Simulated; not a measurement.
Basis sets compared for Cu(en)(CN)2 (C₄H₈CuN₄). Charge 0, multiplicity 2. Geometry PBE-D4/def2-SVP. The program on 4 threads of Arm Neoverse V2 on a shared host; times are rough, and most runs start from earlier orbitals.

```xyz
17

Cu   -1.265   -0.162    0.449
N     0.686    0.387    1.162
C     1.730    0.048    0.185
C     1.195    0.328   -1.222
N    -0.119   -0.315   -1.363
H     0.624    1.398    1.348
H     0.808   -0.062    2.079
H     2.685    0.594    0.350
H     1.956   -1.034    0.290
H     1.055    1.421   -1.357
H     1.933    0.000   -1.987
H    -0.053   -1.326   -1.550
H    -0.698    0.074   -2.119
C    -2.802   -0.775   -0.559
N    -3.634   -1.135   -1.313
C    -1.931    0.168    2.237
N    -2.170    0.392    3.370
```

No other spin state of charge 0 was run.

Binding counts from free atoms (Cu doublet, N quartet, C triplet, H doublet) in the same basis, without a counterpoise term.

```csv
level,functions,energy (Eh),HOMO (eV),LUMO (eV),binding per atom (eV),wall time
PBE-D4/def2-SVP,183,-2015.5501,-4.78,-3.98,4.35,6 s
PBE0-D4/def2-SVP,183,-2015.5659,-6.78,-2.83,4.19,7.5 s
```

Question: Estimate the rows for PBE-D4/def2-TZVP, PBE0-D4/def2-TZVP.

Answer: 
```
            level  functions  energy (Eh)  HOMO (eV)  LUMO (eV)  binding per atom (eV)  wall time
 PBE-D4/def2-TZVP        341   -2016.2226      -5.05      -4.23                   4.27       11 s
PBE0-D4/def2-TZVP        341   -2016.2254      -6.98      -2.91                   4.12       36 s
```
